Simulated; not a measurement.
Results of a calculation; reference values are marked as such.
The bismuth ion Bi2+, 81 electrons, occupied as [Hg] 6p1 (the NIST ground configuration). Level of theory: Dirac Kohn-Sham, HCTH/407, spin-unpolarised, spherical densities, point nucleus; open shells fill j = l - 1/2 first (a radial shooting solver on a logarithmic mesh with Libxc functionals).

Unscreened Slater integrals over Kohn-Sham orbitals (eV). Large and small components are both included. Empty in this configuration: 6p3/2.

integral,value
"F0(6p1/2,6p1/2)",10.043
"F0(6p1/2,6s1/2)",10.820
"G1(6p1/2,6s1/2)",7.2213
"F0(6p1/2,5d5/2)",12.220
"G3(6p1/2,5d5/2)",1.6313
"F0(6p1/2,5d3/2)",12.279
"G1(6p1/2,5d3/2)",1.8049
"F0(6p1/2,6p3/2)",9.4723
"G2(6p1/2,6p3/2)",4.9818
"F0(6s1/2,6s1/2)",11.870
"F0(6s1/2,5d5/2)",13.990
"G2(6s1/2,5d5/2)",3.0085
"F0(6s1/2,5d3/2)",14.081
"G2(6s1/2,5d3/2)",2.7439
"F0(6s1/2,6p3/2)",10.079
"G1(6s1/2,6p3/2)",5.9271
"F0(5d5/2,5d5/2)",19.845
"F2(5d5/2,5d5/2)",10.397
"F4(5d5/2,5d5/2)",6.9568
"F0(5d5/2,5d3/2)",20.172
"F2(5d5/2,5d3/2)",10.562
"G2(5d5/2,5d3/2)",10.543
"G4(5d5/2,5d3/2)",7.0592
"F0(5d5/2,6p3/2)",11.115
"F2(5d5/2,6p3/2)",3.4563
"G1(5d5/2,6p3/2)",1.2605
"G3(5d5/2,6p3/2)",1.0966
"F0(5d3/2,5d3/2)",20.520
"F2(5d3/2,5d3/2)",10.757
"F0(5d3/2,6p3/2)",11.160
"F2(5d3/2,6p3/2)",3.3426
"G1(5d3/2,6p3/2)",1.1147
"G3(5d3/2,6p3/2)",0.99937
"F0(6p3/2,6p3/2)",9.0131
"F2(6p3/2,6p3/2)",4.9008

The calculation behind this took 0.28 s on one thread of Arm Neoverse N1. The host was shared, so the time is rough.
